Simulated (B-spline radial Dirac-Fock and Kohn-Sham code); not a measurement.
Compton profile of Th²¹⁺

System: thorium as Th²¹⁺, configuration [Xe] 4f14 5d1.

Input of the calculation (task.json; shells as n, l, electrons):

```json
{"items": [{
  "Z": 90,
  "q": 21,
  "cfg": [[1, 0, 2], [2, 0, 2], [2, 1, 6], [3, 0, 2], [3, 1, 6], [3, 2, 10], [4, 0, 2], [4, 1, 6], [4, 2, 10], [4, 3, 14], [5, 0, 2], [5, 1, 6], [5, 2, 1]],
  "A": 232,
  "rrms": 5.7848,
  "do": ["scatter"],
  "s": [0.0, 0.05, 0.1, 0.15, 0.2, 0.25, 0.3, 0.35, 0.4, 0.45, 0.5, 0.6, 0.7, 0.8, 0.9, 1.0, 1.1, 1.2, 1.4, 1.6, 1.8, 2.0, 2.5, 3.0, 3.5, 4.0, 5.0, 6.0],
  "pz": [0, 0.1, 0.14, 0.18, 0.25, 0.34, 0.46, 0.63, 0.86, 1.2, 1.6, 2.2, 2.9, 4.0, 5.4, 7.4, 10.0, 14.0, 19.0, 25.0, 34.0],
  "hv_scatter": [1000, 8047.8, 20000, 30000, 50000, 100000, 500000, 1000000]
}]}
```

Run with: `python xray_run.py task.json out`

The computed values come from a radial B-spline solver: the impulse approximation on Dirac-Fock densities. pz is in atomic units of momentum; subshell profiles are per electron, for a selection of subshells; open shells are spread over both j values by their weights.

```tsv
pz	J total	J 3d5/2	J 5p3/2	J 5d3/2	J 5d5/2
0	4.295	0.0259	0.160	0.127	0.130
0.25	4.286	0.0259	0.160	0.127	0.130
0.34	4.278	0.0259	0.160	0.127	0.130
0.46	4.262	0.0259	0.160	0.127	0.130
0.63	4.233	0.0259	0.159	0.127	0.130
0.86	4.178	0.0259	0.157	0.127	0.130
1.2	4.062	0.0259	0.151	0.127	0.129
1.6	3.878	0.0259	0.137	0.124	0.126
2.2	3.534	0.0259	0.104	0.114	0.115
2.9	3.119	0.0258	0.0611	0.0885	0.0877
4	2.624	0.0258	0.0215	0.0412	0.0391
5.4	2.199	0.0257	0.0147	0.0114	0.0108
7.4	1.619	0.0252	0.00989	0.00749	0.00776
10	1.037	0.0236	0.00242	0.00456	0.00432
14	0.5875	0.0187	0.00149	0.000879	0.000809
19	0.3280	0.0114	0.000682	0.000519	0.000545
25	0.1808	0.00526	0.000151	0.000395	0.000387
34	0.08637	0.00144	0.000101	0.000141	0.000126
```

J(0) = 4.295. The 5p3/2 subshell gives the largest part, 15 %.

Mean momentum ⟨p⟩ by subshell (a.u.): 1s1/2 107, 2s1/2 38.0, 2p1/2 49.4, 2p3/2 40.3, 3s1/2 18.9, 3p1/2 22.5, 3p3/2 19.8, 3d3/2 23.8, 3d5/2 22.9, 4s1/2 10.1, 4p1/2 11.4, 4p3/2 10.3, 4d3/2 11.5, 4d5/2 11.2, 4f5/2 12.2, 4f7/2 12.0, 5s1/2 5.36, 5p1/2 5.82, 5p3/2 5.39, 5d3/2 5.74, 5d5/2 5.62.
